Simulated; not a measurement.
The numbers below are computed, except where a source is named.
Fr2+, 85 electrons, occupied as [Hg] 6p4 6d1 (not the ground configuration). Level of theory: scalar-relativistic Kohn-Sham, SCAN, spin-unpolarised, spherical densities, finite nucleus; meta-GGA in the generalised Kohn-Sham scheme; Fermi nuclear charge, rms radius 5.6951 fm (a radial shooting solver on a logarithmic mesh with Libxc functionals).

Local quantities along the radius. ELF = 1/(1 + alpha^2) is the electron localisation function; alpha = (tau - tau_W)/tau_unif compares the Pauli kinetic energy density with that of the uniform gas; 4 pi r^2 rho is in e/bohr. tau is taken from the large components.

r (bohr)    ELF    alpha  4 pi r^2 rho
0.001712  0.999  0.02796         33.57
0.002339  0.999  0.03463         48.69
0.003195  0.998  0.04597         67.78
0.004365  0.996  0.06677         89.31
0.005964  0.988   0.1087         109.4
0.008147  0.961   0.2028         121.9
0.01104   0.848   0.4234         122.2
0.01508   0.542   0.9195         113.2
0.02061   0.336    1.405         110.0
0.02815   0.469    1.064         129.6
0.03846   0.712   0.6361         161.2
0.05255   0.694   0.6635         163.6
0.07178   0.398    1.231         136.3
0.09807   0.455    1.095         141.7
0.134     0.709   0.6408         158.8
0.1816    0.466    1.070         115.6
0.2481    0.373    1.296         96.34
0.3389    0.714   0.6328         110.3
0.463     0.515   0.9712         66.26
0.6325    0.357    1.343         35.62
0.8641    0.671   0.7003         28.03
1.18      0.451    1.102         14.46
1.613     0.398    1.229         7.022
2.203     0.575   0.8590         3.723
2.986     0.306    1.505         1.387
4.079     0.038    5.035        0.3154
5.573     0.005    14.64       0.04883
7.613     0.000    66.89      0.003313

On this mesh the ELF has minima near r = 0.021, 0.084, 0.21, 0.54, 1.4 bohr, which separate the shells, and maxima near 0.045 (0.74), 0.13 (0.71), 0.34 (0.71), 0.86 (0.67), 2.2 (0.58).

Self-consistent cycle (total energy in hartree, residual of the potential): 1: -24232.78858, 2e+01; 2: -24246.60774, 8e+00; 3: -24250.29030, 1e+00; 4: -24250.50009, 3e-01; 5: -24250.53427, 6e-02; 6: -24250.54917, 6e-03; 7: -24250.55082, 2e-03; 8: -24250.55078, 4e-04; 9: -24250.55075, 1e-04; 10: -24250.55076, 4e-05; 11: -24250.55076, 1e-05; 12: -24250.55076, 4e-06.

Cost: the run behind this took 0.15 s on one thread of Arm Neoverse V2. The host was shared, so the time is rough.
